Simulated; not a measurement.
Total energies of `[CH3][Ga]([F])[SH]`.

```xyz
8

C     0.353    0.522   -1.047
Ga    0.095    0.073    0.829
F     0.908    1.057    2.040
S    -1.081   -1.512    1.781
H     0.026    1.549   -1.220
H    -0.204   -0.148   -1.700
H     1.416    0.460   -1.289
H    -1.513   -2.002    0.606
```

The species carries charge 0 and has multiplicity 1. Correlated methods include outer-core shells of Ga, which these sets cover unevenly. Scalar relativity is left out up to krypton. All single points use the PBE0-D4/def2-TZVP geometry. It is one conformer, not always the lowest. Basis def2-TZVPP, the Gaussian-basis code of the program.

RPA on PBE orbitals: Hartree–Fock energy of these orbitals -2460.51806 Eh, correlation -1.31902 Eh (frozen core).

```json
{"functional": "LDA (SPW92)", "energy without D4 (Eh)": "-2458.14770", "D4 term (kJ/mol)": "–"}
{"functional": "PBE", "energy without D4 (Eh)": "-2462.95334", "D4 term (kJ/mol)": "-15.2"}
{"functional": "BLYP", "energy without D4 (Eh)": "-2463.60514", "D4 term (kJ/mol)": "-32.5"}
{"functional": "B97M-V", "energy without D4 (Eh)": "-2463.06364", "D4 term (kJ/mol)": "–"}
{"functional": "PBE0", "energy without D4 (Eh)": "-2463.03234", "D4 term (kJ/mol)": "-13.0"}
{"functional": "B3LYP", "energy without D4 (Eh)": "-2463.64216", "D4 term (kJ/mol)": "-24.7"}
{"functional": "r2SCANh", "energy without D4 (Eh)": "-2463.44825", "D4 term (kJ/mol)": "-3.9"}
{"functional": "r2SCAN0", "energy without D4 (Eh)": "-2463.42001", "D4 term (kJ/mol)": "-4.4"}
{"functional": "HSE06 (plane-wave form)", "energy without D4 (Eh)": "-2463.01789", "D4 term (kJ/mol)": "-12.2"}
{"functional": "BHLYP", "energy without D4 (Eh)": "-2463.47951", "D4 term (kJ/mol)": "-21.2"}
{"functional": "LC-ωPBE", "energy without D4 (Eh)": "-2463.12922", "D4 term (kJ/mol)": "–"}
{"functional": "ωB97X-V", "energy without D4 (Eh)": "-2463.28697", "D4 term (kJ/mol)": "–"}
{"functional": "ωB97M-V", "energy without D4 (Eh)": "-2463.39319", "D4 term (kJ/mol)": "–"}
{"functional": "B2PLYP", "energy without D4 (Eh)": "-2462.98899", "D4 term (kJ/mol)": "–"}
```

(1) Give the same for revPBE, r2SCAN, CAM-B3LYP, PBE-QIDH. (Estimate.)

B3LYP takes the VWN-RPA correlation (the form of Gaussian; ORCA's B3LYP/G). HSE06 is the plane-wave form, built on full-range PBE exchange. The double hybrids freeze the cores in their second-order part.

## Answers

(1) The calculation gave: 
```tsv
functional	energy without D4 (Eh)	D4 term (kJ/mol)
revPBE	-2463.30893	-40.6
r2SCAN	-2463.46815	-3.6
CAM-B3LYP	-2463.65348	-13.4
PBE-QIDH	-2462.59580	–
```

LC-ωPBE has ω = 0.4 bohr⁻¹.

Wall times of runs on this molecule (8 atoms): LC-wPBE/def2-TZVPP single point, 2.2 s; PBE0-D4/def2-TZVPP single point, 2.4 s; wB97X-V/def2-TZVPP single point, 6.5 s; wB97M-V/def2-TZVPP single point, 9 s; PBE0-D4/def2-TZVP relaxation, 90 s; PBE0-D4/def2-TZVP vibrational analysis, 93 s. They ran on 4 threads of Arm Neoverse V1 (where recorded). Some hosts were shared with other jobs. The program was a development build.
